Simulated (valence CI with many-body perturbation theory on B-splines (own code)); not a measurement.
**Lr⁹⁷⁺: what each term of the Hamiltonian does**

Calculated by valence CI with perturbative core correlation (CI+MBPT): four valence electrons over a frozen Dirac-Fock core [He], radial functions for each j: 11 s, 11 p, 9 d, 7 f, 5 g, 2 h, 1 i, with the one-electron correlation potential Σ1 (screened to all orders), the two-electron term Σ2, the three-electron term Σ3, Breit, model QED; selected single and double excitations, second order for the rest (own B-spline code, finite nucleus).

The last digits are not significant, and no measured levels were compared; by estimate large intervals hold to a few tenths of a per cent, small ones and those within an open d or f shell to about a per cent. Among the levels kept, up to 260 cm⁻¹ of a level comes from second order outside the variational space, and about a tenth of that is noise between levels of different J, which matters for small intervals.

Each rung adds one term. CI alone is the Dirac-Coulomb CI over the frozen core; QED comes last and gives the full result, which names the levels. Energies are above (2s^2 2p1/2^2) J=0 on the same rung, in eV.

Levels are named by their leading jj configuration (3d3/2^4 stands for four electrons in 3d with j = 3/2), which in mixed levels can hold well under half, so a name can repeat and another be missing. Letters in brackets count levels of one name in rising energy.

```tsv
Level	CI alone
(2s^2 2p1/2 2p3/2) J=1	7189
(2s^2 2p1/2 2p3/2) J=2	7225
(2s 2p1/2^2 2p3/2) J=2	7729
(2s 2p1/2^2 2p3/2) J=1	7861
(2s^2 2p3/2^2) J=2	14474
(2s^2 2p3/2^2) J=0	14553
(2s 2p1/2 2p3/2^2) J=2 [a]	14879
(2s 2p1/2 2p3/2^2) J=3	14961
(2s 2p1/2 2p3/2^2) J=0	15027
(2s 2p1/2 2p3/2^2) J=1 [a]	15081
(2s 2p1/2 2p3/2^2) J=2 [b]	15102
(2s 2p1/2 2p3/2^2) J=1 [b]	15089
(2p1/2^2 2p3/2^2) J=2	15646
(2p1/2^2 2p3/2^2) J=0	15726
(2s 2p3/2^3) J=2	22258
(2s 2p3/2^3) J=1	22389
```

(1) What do these energies become with core correlation, Breit and QED?

(2) How does the ionisation energy move along the ladder, and which term matters most?

Answers

(1) (2s^2 2p1/2 2p3/2) J=1 7095 (-94.6); (2s^2 2p1/2 2p3/2) J=2 7108 (-117.6); (2s 2p1/2^2 2p3/2) J=2 7624 (-104.9); (2s 2p1/2^2 2p3/2) J=1 7768 (-93.0); (2s^2 2p3/2^2) J=2 14285 (-189.0); (2s^2 2p3/2^2) J=0 14390 (-162.9); (2s 2p1/2 2p3/2^2) J=2 [a] 14690 (-189.0); (2s 2p1/2 2p3/2^2) J=3 14733 (-228.7); (2s 2p1/2 2p3/2^2) J=0 14861 (-166.0); (2s 2p1/2 2p3/2^2) J=1 [a] 14896 (-185.4); (2s 2p1/2 2p3/2^2) J=2 [b] 14896 (-205.8); (2s 2p1/2 2p3/2^2) J=1 [b] 14904 (-185.3); (2p1/2^2 2p3/2^2) J=2 15456 (-190.0); (2p1/2^2 2p3/2^2) J=0 15562 (-163.8); (2s 2p3/2^3) J=2 21984 (-273.7); (2s 2p3/2^3) J=1 22127 (-262.1).

(2) CI alone 41719, + Σ1 41720, + Σ2 41720, + Σ3 41719, + Breit 41576, + QED 41564 eV. The largest step is Breit, -143 eV. NIST lists 41600 ± 400 eV (theoretical).

The run behind this took 2.9 min (wall time) on one thread of Arm Neoverse V1. The host was shared with other jobs.
